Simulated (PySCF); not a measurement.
## Does the structure fit the spectrum?

A compound C5H12Si2 gives the data below (simulated from a calculation) and was assigned the structure `C#C[SiH2]C(C)(C)[SiH3]`.

13C{1H} NMR (computed): δ 172.0 (C), 138.3 (CH), 25.3 (CH), 9.3 (CH2, 2C).

1H NMR (500 MHz, computed): δ 6.45 (q, 1H), 4.23 (d, 3H), 3.98 (s, 3H), 1.69 (m, 1H), 0.94 (m, 2H), 0.65 (m, 2H).

Level of theory: PBE0/pcSseg-1 with gauge-including orbitals, GFN2-xTB geometry, in PySCF (isolated molecule, no relativistic terms, one conformer, equivalent nuclei averaged).

Chemical shifts δ = σref − σ; TMS for 1H (31.72 ppm) and 13C (186.93 ppm), all at this level.

Problem. Compare with the shifts computed for the proposed structure, pairing carbons in order of shift.

Solution. Numbering as in the mapped SMILES `[CH:1]#[C:2][SiH2:3][C:4]([CH3:5])([CH3:6])[SiH3:7]`. Hydrogens are named by the atom that carries them.

```csv
atom,computed for proposal,given list,difference
C1,105.4,172.0,-66.6
C2,85.1,138.3,-53.2
C5,24.0,25.3,-1.3
C6,24.0,9.3,+14.7
C4,7.7,9.3,-1.6
```

The rms difference is 38.7 ppm and the largest -66.6 ppm at C1 (terminal alkyne carbon). The carbon types in order of shift don't match either: CH, C, CH3, CH3, C for the proposal against C, CH, CH, CH2, CH2 in the data. The proposal doesn't fit.

Problem. Which isomer fits?

Solution. `[SiH3]/C=C(/[SiH3])C1CC1`.

Carbon types of the structure: 1 × C, 2 × CH, 2 × CH2, leaving 6 H on heteroatoms. δC 172.0: fully substituted alkene carbon. δC 138.3: alkene CH; the olefinic region. δC 25.3, 9.3: three-membered-ring carbon; carbons of three-membered rings are unusually shielded. δH 6.45: hydrogen on an alkene CH; attached to an sp2 carbon and in the plane of the double bond.

The shifts were computed for this structure.

Shifts are as computed. Against solution values, carbons near 30 ppm lie about +3 ppm off and those near 130 ppm about +5 ppm. Of 1309 compounds with measured shifts, 239 miss one by over three times the rms of a fit or turn the order of signals round; such compounds aren't used in these exercises. Multiplicities follow the n + 1 count of equivalent neighbours, as no J values were calculated; m marks all less simple cases, F and P coupling included.

Of two timed runs behind this (PBE0/pcSseg-1 NMR shielding; inputs of 19 atoms), the shorter took 49 s of wall time and the longer 62 s, on one thread of Arm Neoverse N1. The hosts were shared with other jobs.
